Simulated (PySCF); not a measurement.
Isomers of C5H6FNSi.

All values: B3LYP/def2-SVPD (PySCF) at GFN2-xTB geometries, gas phase, one conformer each. Core orbitals are frozen in the response; Δα² is half the sum of the squared differences of the principal polarisabilities.

**Question.** Rank by polarisability anisotropy Δα, lowest first.
A. `[CH2:1]=[C:2](/[CH:3]=[CH:4]/[C:5]#[N:6])[SiH2:7][F:8]` with C1–C2–C3–C4 180°, C1–C2–Si7–F8 -127°
B. `[CH2:1]=[CH:2]/[C:3](=[CH:4]\[C:5]#[N:6])[SiH2:7][F:8]` with C1–C2–C3–C4 180°, C2–C3–Si7–F8 180°
C. `[CH2:1]=[C:2]([F:3])/[CH:4]=[CH:5]\[SiH2:6][C:7]#[N:8]` with C1–C2–C4–C5 180°, C4–C5–Si6–C7 179°
D. `[CH2:1]=[CH:2]/[C:3](=[CH:4]/[C:5]#[N:6])[SiH2:7][F:8]` with C1–C2–C3–C4 173°, C2–C3–Si7–F8 -45°
E. `N#C[C@H]1C/C(=C/F)[SiH2]1`
F. `[CH:1]#[C:2][SiH2:3][C@:4]([CH3:5])([F:6])[C:7]#[N:8]` with C2–Si3–C4–C5 -59°

**Answer.** F (2.65 Å³), E (5.58 Å³), B (9.43 Å³), A (11.18 Å³), D (11.51 Å³), C (11.98 Å³).

**Question.** Rank by HOMO–LUMO gap, lowest first.
A. `[CH2:1]=[CH:2]/[C:3](=[CH:4]/[C:5]#[N:6])[SiH2:7][F:8]` with C1–C2–C3–C4 173°, C2–C3–Si7–F8 -45°
B. `[CH3:1][C:2]#[C:3][Si@@H:4]([C:5]#[N:6])[CH2:7][F:8]` with C3–Si4–C7–F8 68°
C. `N#C[C@H]1C/C(=C\F)[SiH2]1`
D. `[SiH2]1[C@H](C/C1=C/F)C#N`
E. `[CH2:1]=[C:2](/[CH:3]=[CH:4]/[C:5]#[N:6])[SiH2:7][F:8]` with C1–C2–C3–C4 180°, C1–C2–Si7–F8 -127°
F. `[CH:1]#[C:2][SiH2:3][C@:4]([CH3:5])([F:6])[C:7]#[N:8]` with C2–Si3–C4–C5 -59°

**Answer.** A (4.73 eV), E (4.89 eV), D (6.38 eV), C (6.52 eV), B (6.98 eV), F (7.33 eV).

**Question.** Rank by mean static polarisability, highest first.
A. `[CH:1]#[C:2][SiH2:3][C@:4]([CH3:5])([F:6])[C:7]#[N:8]` with C2–Si3–C4–C5 -59°
B. `N#C[C@H]1C/C(=C\F)[SiH2]1`
C. `N#CC1=CC[Si@H](F)C1`
D. `[CH3:1][C:2]#[C:3][Si@@H:4]([C:5]#[N:6])[CH2:7][F:8]` with C3–Si4–C7–F8 68°
E. `[CH2:1]=[CH:2]/[C:3](=[CH:4]/[C:5]#[N:6])[SiH2:7][F:8]` with C1–C2–C3–C4 173°, C2–C3–Si7–F8 -45°

**Answer.** E (14.23 Å³), D (13.35 Å³), B (13.06 Å³), A (12.84 Å³), C (12.52 Å³).

All values together:

| SMILES | μ (D) | HOMO (eV) | LUMO (eV) | α (Å³) | Δα (Å³) |
| --- | --- | --- | --- | --- | --- |
| CC#C[C@H](C#N)[SiH2]F | 2.76 | -7.55 | -0.69 | 12.92 | 5.94 |
| C=C(F)/C=C/[SiH2]C#N | 2.32 | -7.29 | -2.06 | 14.31 | 9.62 |
| C#C[SiH2][C@](C)(F)C#N | 3.95 | -8.35 | -1.02 | 12.84 | 2.65 |
| N#CC1=CC[SiH2][C@H]1F | 5.65 | -7.93 | -1.82 | 13.01 | 6.57 |
| N#C[C@H]1C/C(=C\F)[SiH2]1 | 4.36 | -7.66 | -1.14 | 13.06 | 5.41 |
| C=C/C(=C/C#N)[SiH2]F | 3.88 | -7.44 | -2.72 | 14.23 | 11.51 |
| N#C[C@H]1C/C(=C/F)[SiH2]1 | 3.77 | -7.61 | -1.23 | 13.05 | 5.58 |
| C=C/C(=C\C#N)[SiH2]F | 4.15 | -7.49 | -2.69 | 14.04 | 9.43 |
| N#CC1=CC[Si@H](F)C1 | 3.99 | -7.67 | -1.57 | 12.52 | 6.70 |
| C=C(/C=C/C#N)[SiH2]F | 5.32 | -7.49 | -2.60 | 14.36 | 11.18 |
| CC#C[Si@@H](C#N)CF | 3.37 | -8.02 | -1.05 | 13.35 | 6.19 |
| C=C(F)/C=C\[SiH2]C#N | 5.26 | -7.41 | -2.22 | 14.23 | 11.98 |

Conformers: `[CH3:1][C:2]#[C:3][C@H:4]([C:5]#[N:6])[SiH2:7][F:8]` with C3–C4–Si7–F8 -65°; `[CH2:1]=[C:2]([F:3])/[CH:4]=[CH:5]/[SiH2:6][C:7]#[N:8]` with C1–C2–C4–C5 180°, C4–C5–Si6–C7 0°; `[CH:1]#[C:2][SiH2:3][C@:4]([CH3:5])([F:6])[C:7]#[N:8]` with C2–Si3–C4–C5 -59°; `[CH2:1]=[CH:2]/[C:3](=[CH:4]/[C:5]#[N:6])[SiH2:7][F:8]` with C1–C2–C3–C4 173°, C2–C3–Si7–F8 -45°; `[CH2:1]=[CH:2]/[C:3](=[CH:4]\[C:5]#[N:6])[SiH2:7][F:8]` with C1–C2–C3–C4 180°, C2–C3–Si7–F8 180°; `[CH2:1]=[C:2](/[CH:3]=[CH:4]/[C:5]#[N:6])[SiH2:7][F:8]` with C1–C2–C3–C4 180°, C1–C2–Si7–F8 -127°; `[CH3:1][C:2]#[C:3][Si@@H:4]([C:5]#[N:6])[CH2:7][F:8]` with C3–Si4–C7–F8 68°; `[CH2:1]=[C:2]([F:3])/[CH:4]=[CH:5]\[SiH2:6][C:7]#[N:8]` with C1–C2–C4–C5 180°, C4–C5–Si6–C7 179°.

Run times: 12 timed runs behind this (TDDFT B3LYP/def2-SVPD; inputs of 14 atoms) needed 60 to 79 s of wall time each (median 69 s), on one thread of Arm Neoverse N1. The hosts were shared with other jobs.
